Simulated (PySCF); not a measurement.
Predicted spectroscopic data

[PySCF 2.14: geometry: GFN2-xTB; PBE0/pcSseg-1 with gauge-including orbitals; non-relativistic; no solvent model; averaged over atoms made equivalent by symmetry, fast rotation or ring inversion; one computed conformer]

Scale: TMS for 1H (σref 31.72), 13C (σref 186.93) (reference shieldings calculated alike). Splittings of carbon signals by F and P are missing where no couplings were computed. Where no couplings were computed, multiplicities follow the n + 1 count of equivalent neighbours, and m marks all less simple cases (inequivalent or close neighbours, rings, F or P nearby). Shifts are as computed. Against solution values, carbons near 30 ppm lie about +3 ppm off and those near 130 ppm about +5 ppm. Of 1211 compounds with measured shifts, 218 miss one by over three times the rms of a fit or turn the order of signals round; such compounds aren't used in these exercises.

**1.** `C=C1CCCC[C@@H]1C(F)F`, C8H12F2. 1H NMR (500 MHz, computed): δ 6.09 (m, 1H), 5.24 (br s, 1H), 5.07 (br s, 1H), 2.34 (m, 1H), 2.24 (m, 1H), 2.12 (m, 1H), 2.05 (m, 1H), 1.89 (m, 1H), 1.87 (m, 1H), 1.41 (m, 1H), 1.28 (m, 1H), 0.96 (m, 1H). 13C{1H} NMR (computed): δ 155.0 (C), 125.0 (CH), 113.1 (CH2), 51.8 (CH), 41.7 (CH2), 33.6 (CH2), 33.3 (CH2), 29.7 (CH2).

**2.** `CC=C=C[C@H](C)C#N`, C7H9N. 1H NMR (500 MHz, computed): δ 5.56 (m, 1H), 5.19 (m, 1H), 2.89 (m, 1H), 1.84 (m, 3H), 1.45 (d, 3H). 13C{1H} NMR (computed): δ 217.0, 125.9, 96.1, 95.1, 29.1, 22.6, 18.4.

Cost: of two timed runs behind this (PBE0/pcSseg-1 NMR shielding; inputs of 17 to 22 atoms), the shorter took 46 s of wall time and the longer 99 s, on one thread (processor not recorded).
